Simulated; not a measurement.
The numbers below are computed, except where a source is named.
Species: the cadmium ion Cd4+. Configuration: [Kr] 4d8.

Level of theory: scalar-relativistic Kohn-Sham, PBE, spin-polarised, spherical densities, point nucleus; open shells are filled with parallel spins first (spin-orbit coupling, left out, can overturn this in heavy ions) (a radial shooting solver on a logarithmic mesh with Libxc functionals).

Energy parts (hartree):
total: -5590.33187
kinetic: 5817.52245
electron-nucleus: -13429.31020
Hartree: 2174.05412
exchange-correlation: -152.59824

Orbitals (lengths in bohr, moments of r in powers of bohr):
orbital  occ.  eigenvalue (hartree)     <r^2>      <r>
1s up       1             -976.8375  0.001250  0.03040
1s down     1             -976.8375  0.001250  0.03040
2s up       1             -146.7669   0.02043   0.1317
2s down     1             -146.7497   0.02043   0.1316
2p up       3             -131.8981   0.01611   0.1149
2p down     3             -131.8849   0.01611   0.1149
3s up       1             -29.00025    0.1468   0.3583
3s down     1             -28.99187    0.1467   0.3582
3p up       3             -24.12428    0.1480   0.3570
3p down     3             -24.11464    0.1479   0.3570
3d up       5             -16.49873    0.1332   0.3346
3d down     5             -16.48346    0.1331   0.3345
4s up       1              -5.89083    0.8583   0.8714
4s down     1              -5.82644    0.8573   0.8708
4p up       3              -4.44081     1.014   0.9432
4p down     3              -4.37507     1.015   0.9431
4d up       5              -2.32698     1.547    1.149
4d down     3              -2.26345     1.565    1.155

The highest occupied level is 4d down at -61.592 eV. For comparison, the ionisation energy in NIST's Atomic Spectra Database is 68 eV (theoretical). In exact Kohn-Sham theory the highest level is minus the ionisation energy, but local and semilocal functionals leave it too shallow, through self-interaction and a potential that decays too fast; potentials with the right tail come closer. Summed over all electrons, <r^2> = 22.88 bohr^2, which gives a Langevin (diamagnetic) susceptibility term of -18.1 x 10^-6 cm^3/mol.

Timing: the calculation behind this took 0.26 s of wall time on one thread (processor not recorded).
